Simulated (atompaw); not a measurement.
**Cutoff test, No, PAW (atompaw)**

```
Element                 : nobelium
Generator               : atompaw 4.2.0.5
Type                    : PAW
Functional              : PBE
Relativity              : non-relativistic
Frozen core             : [Rn]
Valence charge          : 16
Reference configuration : 5f14 6d0 7s0 7p0 (charge +2)
Partial waves           : 7s (bound, empty): rc 3.00 bohr; 7s channel at 0.05 Ry: rc 3.00 bohr; 7p (bound, empty): rc 3.00 bohr; 7p channel at 0.25 Ry: rc 3.00 bohr; 6d (bound, empty): rc 3.00 bohr; 6d channel at 0.4 Ry: rc 3.00 bohr; 5f (bound): rc 1.40 bohr; 5f channel at -1.6 Ry: rc 1.40 bohr
Local potential         : bessel scheme, radius 2.50 bohr
Core correction         : smooth core density matched at 1.90 bohr
Augmentation charge     : besselshape compensation charge, radius 2.50 bohr; PAW radius 3.00 bohr; waves and projectors: custom rrkj vanderbiltortho
```

The pseudo-atom Hamiltonian at the reference potential is diagonalised in spherical Bessel functions j_l(qr) that vanish at 20 bohr, with q² up to the cutoff. All-electron valence levels (Ry): 7s -0.9512, 7p -0.6985, 6d -1.0118, 5f -2.1220.

Question: How do the lowest levels (Ry) of each channel move with the cutoff, and are there ghosts?

Answer:

| cutoff (Ry) | s #1 | s #2 | p #1 | p #2 | d #1 | d #2 | f #1 | f #2 | Σ f·Δε (mRy) |
| --- | --- | --- | --- | --- | --- | --- | --- | --- | --- |
| 8 | -2.6716 | -0.9511 | -2.2911 | -0.6984 | -1.0066 | -0.3653 | -0.2928 | -0.1720 | 25607.8 |
| 12 | -2.6774 | -0.9512 | -2.3058 | -0.6985 | -1.0116 | -0.3697 | -0.2978 | -0.1764 | 25537.4 |
| 21 | -2.6798 | -0.9512 | -2.3093 | -0.6985 | -1.0118 | -0.3709 | -0.3271 | -0.1990 | 25128.0 |
| 30 | -2.6800 | -0.9512 | -2.3097 | -0.6985 | -1.0118 | -0.3709 | -0.9033 | -0.2705 | 17060.3 |
| 40 | -2.6801 | -0.9512 | -2.3098 | -0.6985 | -1.0118 | -0.3709 | -1.6611 | -0.2805 | 6450.8 |
| 50 | -2.6801 | -0.9512 | -2.3098 | -0.6985 | -1.0118 | -0.3709 | -2.0194 | -0.2830 | 1434.6 |
| 70 | -2.6802 | -0.9512 | -2.3098 | -0.6985 | -1.0118 | -0.3709 | -2.1190 | -0.2837 | 40.5 |
| 90 | -2.6802 | -0.9512 | -2.3098 | -0.6985 | -1.0118 | -0.3709 | -2.1202 | -0.2837 | 24.4 |
| 110 | -2.6802 | -0.9512 | -2.3098 | -0.6985 | -1.0118 | -0.3709 | -2.1216 | -0.2837 | 4.5 |
| 160 | -2.6802 | -0.9512 | -2.3098 | -0.6985 | -1.0118 | -0.3709 | -2.1218 | -0.2837 | 1.0 |
| 200 | -2.6802 | -0.9512 | -2.3098 | -0.6985 | -1.0118 | -0.3709 | -2.1219 | -0.2837 | 0.6 |
| 400 | -2.6802 | -0.9512 | -2.3098 | -0.6985 | -1.0118 | -0.3709 | -2.1219 | -0.2837 | 0.0 |

Result: ghost states, extra bound levels that the all-electron valence spectrum of the same l lacks: s at -36.5 eV, p at -31.4 eV (a true bound ghost makes a file unfit for plane-wave use); 10 mRy is reached at 100 Ry and 1 mRy at 160 Ry.

The atompaw run behind this took 0.94 s of wall time on one thread (processor not recorded).
